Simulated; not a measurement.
System: CuCl2, charge -1, multiplicity 1. SMILES: [Cu-]([Cl])[Cl]
Geometry: optimised at B3LYP-D3(BJ)/def2-TZVP.

Property: vertical ionisation energy (to the doublet state of charge +0; each state is the SCF solution reached for its spin), in eV. Valence correlation only, unless marked. UHF or UKS for open shells. Spin-orbit coupling is left out. Frozen are the shells of the preceding noble gas and the d and f shells that filled before the atom's block. No relativistic terms. Anions need diffuse functions: def2-D sets add few. 

| level | program | vertical ionisation energy (eV) |
|---|---|---|
| SVWN5/def2-TZVPD | unnamed code | ___ |
| PBE/def2-TZVPD | unnamed code | 4.03 |
| r2SCAN/def2-TZVPD | unnamed code | 4.09 |
| B3LYP/def2-TZVPD | unnamed code | 4.35 |
| CCSD/def2-TZVPPD | unnamed code | 4.24 |

### Question
Fill in the missing entries.

### Answer

- SVWN5/def2-TZVPD, vertical ionisation energy (eV): 4.31
